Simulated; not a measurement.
Reactions of C₂H₇B₂F (`CBB(C)F`).

Program: an electronic-structure code. Geometries: PBE0-D4/def2-TZVP. ΔE: electronic, gas phase. CCSD(T)/CBS adds triple-zeta CCSD(T) − MP2 to the extrapolated MP2 energy (def2 sets, frozen cores). This one scheme is used for every species. DFT in def2-TZVPP. B3LYP here is the variant with VWN-RPA as its local correlation; programs differ in this. def2 core potentials past Kr. For Se, Te outer-core shells are correlated without core-valence functions, which leaves a few kJ/mol of doubt a bond. Scalar relativity is left out up to krypton. Each species was taken in one conformer, which may not be the lowest.

```json
{"reaction": "`CBB(C)F` + `C[SeH]` → `C[Se]B(C)F` + `BC`", "CCSD(T)/CBS(def2) (kJ/mol)": "-98"}
{"reaction": "`CBB(C)F` + `CC(C)CCl` → `CBC(C)C` + `CB(F)CCl`", "CCSD(T)/CBS(def2) (kJ/mol)": "-51"}
{"reaction": "`CBB(C)F` + `ClC[TeH]` → `CB(F)BCl` + `CC[TeH]`", "CCSD(T)/CBS(def2) (kJ/mol)": "?"}
{"reaction": "`CBB(C)F` + NH₃ → `CB(N)F` + `BC`", "CCSD(T)/CBS(def2) (kJ/mol)": "-151"}
{"reaction": "`CBB(C)F` + `O=CCCl` → `CBC=O` + `CB(F)CCl`", "CCSD(T)/CBS(def2) (kJ/mol)": "-44"}
{"reaction": "`CBB(C)F` + `CCl` → `CB(F)CCl` + `BC`", "CCSD(T)/CBS(def2) (kJ/mol)": "-30"}
{"reaction": "`CBB(C)F` + `CC(O)(F)F` → `COC(C)(F)F` + `CBBF`", "CCSD(T)/CBS(def2) (kJ/mol)": "114"}
{"reaction": "`CBB(C)F` + `N=C(O)O` → `CN=C(O)O` + `CBBF`", "CCSD(T)/CBS(def2) (kJ/mol)": "82"}
{"reaction": "`CBB(C)F` + CH₃NH₂ → `CBNC` + `CBF`", "CCSD(T)/CBS(def2) (kJ/mol)": "?"}
{"reaction": "`CBB(C)F` + `N=CBO` → `CB(F)BC=N` + `CBO`", "CCSD(T)/CBS(def2) (kJ/mol)": "?"}
```

Problem. Fill in the missing values. (An estimate is asked.)

Solution. The program gave: `CBB(C)F` + `ClC[TeH]` → `CB(F)BCl` + `CC[TeH]`: -126.2 kJ/mol; `CBB(C)F` + CH₃NH₂ → `CBNC` + `CBF`: -180.4 kJ/mol; `CBB(C)F` + `N=CBO` → `CB(F)BC=N` + `CBO`: +12.3 kJ/mol.

Largest T1 diagnostic: 0.016, for `CBC=O`.

Wall times of runs on species here (4 to 16 atoms): PBE0-D4/def2-TZVPP single point (26 runs), 0.46 to 16 s each on 2 to 4 threads; PBE0-D4/def2-TZVP vibrational analysis (21 runs), 7.5 s to 5.4 min each on 2 to 4 threads, plus one NVIDIA H100 GPU for one of the runs. They ran on various AMD EPYC, Arm Neoverse and Intel Xeon processors (where recorded). Some hosts and some GPUs were shared, so the times are rough. The program was a development build.
